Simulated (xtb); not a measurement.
xtb input:

```bash
xtb mol.xyz --gfn 2 --sp --chrg 1 --uhf 2
```
mol.xyz:
```
2

Te    -0.00000000    -0.00000000    -0.03140517
H      0.00000000     0.00000000     1.63306904
```

Task: Which total energy does the run end on?

Result: -2.97221 Eh (GFN2-xTB).
